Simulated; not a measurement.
`OC[CH2][GeH3]` + `[CH3][ZnH]` → `[CH3][Zn][CH2][CH2][GeH3]` + H₂O  (formal exchange of groups at a C–O bond)

Program: an electronic-structure code. Geometries: PBE0-D4/def2-TZVP. ΔE: electronic, gas phase. CBS: MP2 limit from def2 TZ/QZ plus the TZ coupled-cluster correction, frozen cores. This one scheme is used for every species. DFT in def2-TZVPP. B3LYP here is the variant with VWN-RPA as its local correlation; programs differ in this. For Ge outer-core shells are correlated without core-valence functions, which leaves a few kJ/mol of doubt a bond. Scalar relativity is left out up to krypton. One conformer a species, not always the lowest.

`OC[CH2][GeH3]`:

Cartesian coordinates in Å:
```
O 1.585 0.688 -1.611
C 0.877 0.630 -0.385
C -0.191 -0.428 -0.505
Ge -1.262 -0.626 1.123
H 2.267 1.360 -1.539
H 0.419 1.603 -0.157
H 1.558 0.385 0.443
H 0.268 -1.393 -0.735
H -0.863 -0.183 -1.332
H -1.972 0.698 1.463
H -2.323 -1.721 0.924
H -0.364 -1.014 2.313
```

`[CH3][ZnH]`:

```xyz
6

C    -0.076    0.526   -0.468
Zn    0.133   -0.916    0.815
H     0.839    0.670   -1.049
H    -0.888    0.314   -1.169
H    -0.306    1.469    0.035
H     0.299   -2.063    1.836
```

`[CH3][Zn][CH2][CH2][GeH3]`:

Cartesian coordinates in Å:
```
C 2.277 2.018 -0.417
Zn 0.498 1.237 -0.377
C -1.319 0.495 -0.339
C -1.547 -0.643 0.658
Ge -0.345 -2.148 0.315
H 2.963 1.391 -0.991
H 2.266 3.011 -0.875
H 2.682 2.119 0.593
H -1.559 0.157 -1.355
H -2.013 1.320 -0.135
H -2.578 -1.016 0.630
H -1.367 -0.318 1.687
H 1.108 -1.613 0.344
H -0.472 -3.279 1.353
H -0.593 -2.732 -1.090
```

H₂O:

```xyz
3

O     0.052    0.181   -0.341
H    -0.780   -0.058    0.073
H     0.729   -0.123    0.268
```

CCSD(T)/CBS gives -15.2 kcal/mol.

(1) Another level gave -12.1 kcal/mol. Which?
A. B3LYP/def2-TZVPP
B. MP2/def2-TZVPP
C. CCSD(T)/def2-TZVPP
D. PBE/def2-TZVPP

Largest T1 diagnostic among the species: 0.014.

Answers

(1) D. PBE -12.1, CCSD(T)/def2-TZVPP -13.6, B3LYP -10.1, MP2/def2-TZVPP -16.3 kcal/mol.

The D4 term adds −1.7 kcal/mol with B3LYP and −1.0 kcal/mol with PBE0; it sums over pairs of atoms, weighted by their polarisabilities, and B3LYP, whose exchange is more repulsive, gets the larger term. In def2-TZVPP, CCSD(T) changes the Hartree–Fock value by −8.0 kcal/mol (the triples alone add −1.0 kcal/mol) and MP2 changes it by −10.7 kcal/mol.

CCSD(T)/CBS has its own doubt, a few kJ/mol and more with outer-core shells, so smaller differences from it don't rank the levels.

Wall-clock times of runs on species here (3 to 15 atoms): PBE0-D4/def2-TZVPP single point (4 runs), 0.2 to 5.5 s each on 2 to 4 threads, plus one NVIDIA H100 GPU for one of the runs; PBE0-D4/def2-TZVP relaxation (4 runs), 0.8 to 27 s each on 2 to 4 threads, plus one NVIDIA H100 GPU for one of the runs; PBE0-D4/def2-TZVP vibrational analysis (3 runs), 0.8 s to 3.3 min each on 2 to 4 threads, plus one NVIDIA H100 GPU for one of the runs; CCSD(T)/def2-TZVPP single point (2 runs), 0.3 s to 4.1 min each on 2 to 4 threads. They ran on various AMD EPYC and Arm Neoverse processors (where recorded). Some hosts and some GPUs were shared, so the times are rough. The program was a development build.
